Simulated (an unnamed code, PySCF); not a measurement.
CH$_{5}$AlO$_{2}$S (SMILES C[S][Al]([OH])[OH]), singlet, at a GFN2-xTB geometry (such geometries of metal compounds can be far from the true shape), with bond 8-7 at 1.8 times its length. Base run: CASSCF(4,5)/6-31G (PySCF).

PySCF was given this input:
```python
from pyscf import gto, scf, mcscf
import numpy

mol = gto.M(
    atom='''
Al    0.167007    0.709818    0.472184
O     1.059395    2.071508    0.273205
H     1.615856    2.781194   -0.006966
O    -0.754910    0.272842    1.763554
H    -1.206508    0.234812    2.593208
S     0.212878   -0.712302   -1.208691
C    -0.867875   -2.088662   -0.662322
H    -1.581307   -1.729231    1.118069
H    -0.273742   -2.997100   -0.652946
H    -1.677144   -2.183553   -1.379554
''',
    basis='6-31g',
    charge=0,
    spin=0,
    verbose=4,
)

mf = scf.RHF(mol)
mf.kernel()
mc = mcscf.CASSCF(mf, 5, 4)
mc.fix_spin_(ss=0.0)
mc.kernel()
occ = numpy.linalg.eigvalsh(mc.fcisolver.make_rdm1(mc.ci, mc.ncas, mc.nelecas))[::-1]
ss = mc.fcisolver.spin_square(mc.ci, mc.ncas, mc.nelecas)[0]
print('natural occupations', occ.round(4), ' <S^2>', round(ss, 4))
```

Programs used: unnamed code, PySCF; a row that names a program was run with it.

The base run was repeated with changes; each row names its change, and settings that it needs were set with it.

```csv
change,ΔE vs base (mEh),natural occupations,<S^2> of the state,outcome
base,0.000,1.97 1.81 0.19 0.03 0.00,0.00,converged
start = MP2 natural orbitals,0.000,1.97 1.81 0.19 0.03 0.00,0.00,converged
"active space = 8 electrons, 7 orbitals",3.222,2.00 1.99 1.98 1.80 0.20 0.02 0.01,0.00,converged
correction = SC-NEVPT2,[?],1.97 1.81 0.19 0.03 0.00,0.00,converged
"active space = 10 electrons, 8 orbitals",3.125,2.00 2.00 1.99 1.98 1.80 0.20 0.02 0.01,0.00,converged
solver = newton,0.000,1.97 1.81 0.19 0.03 0.00,0.00,converged
conv_tol = 1e-5,[?],[?],0.00,converged
"active space = 6 electrons, 5 orbitals",-,-,-,not converged
code = unnamed,0.028,-,-,converged
"active space = 6 electrons, 4 orbitals",23.749,2.00 2.00 1.81 0.20,0.00,converged
"active space = 4 electrons, 6 orbitals",[?],[?],0.00,converged
```

Question: Some entries are withheld; supply them.

Answer: 
- correction = SC-NEVPT2, ΔE vs base (mEh): -387.1
- conv_tol = 1e-5, ΔE vs base (mEh): 18.502
- conv_tol = 1e-5, natural occupations: 1.99 1.80 0.20 0.01 0.00
- active space = 4 electrons, 6 orbitals, ΔE vs base (mEh): -1.712
- active space = 4 electrons, 6 orbitals, natural occupations: 1.97 1.81 0.19 0.03 0.00 0.00

Active orbitals are taken around the Fermi level unless the row says otherwise; CASSCF can end in different local minima, and two programs can end on different orbitals. State-averaged rows give the lowest state.
